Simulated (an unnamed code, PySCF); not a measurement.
Constitutional and geometric isomers with formula CH8Si3. Isolated molecules, 0 K electronic values unless said otherwise. One relaxed conformer stands for each flexible species; it need not be the lowest. Strings in code marks are SMILES.

Quantity: vertical ionisation energy (energy after one electron is removed minus that of the parent at the parent's geometry), in eV. The restricted reference of `C=[SiH][SiH2][SiH3]`, `C[SiH2][SiH]=[SiH2]`, `C[Si](=[SiH2])[SiH3]`, `C/[SiH]=[SiH]/[SiH3]` and `[SiH2]=[SiH]C[SiH3]` is unstable towards unrestricted orbitals.

Level 1: PBE0-D3(BJ)/def2-TZVP (PySCF)
Level 2: PBE/6-31G* // PBE0-D3(BJ)/def2-TZVP (PySCF)
Level 3: minus the HOMO energy of B3LYP/6-31G* // PBE0-D3(BJ)/def2-TZVP (PySCF)
Level 4: HF/cc-pVTZ // PBE0-D3(BJ)/def2-TZVP (unnamed code)

| species | level 2 | level 3 | level 4 |
|---|---|---|---|
| `C1[SiH2][SiH2][SiH2]1` | 8.80 | 6.88 | 8.30 |
| `C[Si](=[SiH2])[SiH3]` | 7.42 | 5.41 | 6.30 |
| `[SiH2]=[SiH]C[SiH3]` (Si–Si–C–Si torsion 71°) | 7.57 | 5.53 | 6.42 |
| `C=[SiH][SiH2][SiH3]` (C–Si–Si–Si torsion 111°) | 8.25 | 6.15 | 6.90 |
| `[SiH2]=C([SiH3])[SiH3]` | 8.69 | 6.74 | 7.65 |
| `[SiH3][Si@@H]1C[SiH2]1` | 8.38 | 6.35 | 7.58 |
| `C[SiH2][SiH]=[SiH2]` (C–Si–Si–Si torsion 105°) | 7.65 | 5.60 | 6.51 |
| `C/[SiH]=[SiH]/[SiH3]` | 7.45 | 5.44 | 6.33 |

Question: What does level 1 give for each, and how far do the other levels lie from it on average?

Answer: 
- `C1[SiH2][SiH2][SiH2]1`: 8.97
- `C[Si](=[SiH2])[SiH3]`: 7.41
- `[SiH2]=[SiH]C[SiH3]` (Si–Si–C–Si torsion 71°): 7.56
- `C=[SiH][SiH2][SiH3]` (C–Si–Si–Si torsion 111°): 8.28
- `[SiH2]=C([SiH3])[SiH3]`: 8.82
- `[SiH3][Si@@H]1C[SiH2]1`: 8.47
- `C[SiH2][SiH]=[SiH2]` (C–Si–Si–Si torsion 105°): 7.64
- `C/[SiH]=[SiH]/[SiH3]`: 7.45
Mean absolute difference from level 1, which has limits of its own, over these rows (drawn at random from the members that have all these levels): level 2 0.057 eV, level 3 2.06 eV, level 4 1.08 eV.
